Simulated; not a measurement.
`C[Se][GaH][Cl]` and `C[S][GaH][Cl]` differ in one element.

PBE0-D4/def2-TZVP geometries, multiplicity 1. Each molecule was computed in one conformer, which needn't be the lowest.

Scalar relativity is left out up to krypton.

```tsv
property	`C[Se][GaH][Cl]`
HOMO–LUMO gap (PBE/def2-TZVPP) / eV	3.91
HOMO energy (PBE/def2-TZVPP) / eV	-6.02
size of the dipole moment (ωB97M-V/def2-TZVPP) / D	0.89
LUMO energy (PBE0/def2-TZVPP) / eV	-1.38
HOMO–LUMO gap (PBE0/def2-TZVPP) / eV	5.73
HOMO–LUMO gap (ωB97M-V/def2-TZVPP) / eV	9.54
```

(1) Give the same properties after the change, and the shifts. (Estimate.)

## Answers

(1) Computed: 
| property | `C[S][GaH][Cl]` | shift |
| --- | --- | --- |
| HOMO–LUMO gap (PBE/def2-TZVPP) / eV | 4.20 | 0.29 |
| HOMO energy (PBE/def2-TZVPP) / eV | -6.25 | -0.23 |
| size of the dipole moment (ωB97M-V/def2-TZVPP) / D | 0.82 | -0.07 |
| LUMO energy (PBE0/def2-TZVPP) / eV | -1.30 | 0.08 |
| HOMO–LUMO gap (PBE0/def2-TZVPP) / eV | 6.11 | 0.38 |
| HOMO–LUMO gap (ωB97M-V/def2-TZVPP) / eV | 9.98 | 0.44 |

With PBE0 the HOMO falls by 0.30 eV and the LUMO rises by 0.08 eV, so the gap widens by about 0.38 eV. PBE moves the HOMO by -0.23 eV and ωB97M-V by -0.34 eV. Dipoles are sizes alone; their direction can turn.

Spin–orbit coupling is left out; it splits and shifts lone-pair levels of the heavy atoms by tenths of an eV.

Positive LUMOs are unbound, so they and the gaps depend on the basis.

Wall-clock times of runs on species here (8 atoms): PBE0-D4/def2-TZVPP single point (2 runs), 3.2 to 6 s each on 2 to 4 threads; PBE0-D4/def2-TZVP vibrational analysis (2 runs), 2.1 min each on 2 to 4 threads, plus one NVIDIA H100 GPU for one of the runs. The processor was AMD EPYC 7R13 (where recorded). Some hosts and some GPUs were shared, so the times are rough. The program was a development build.
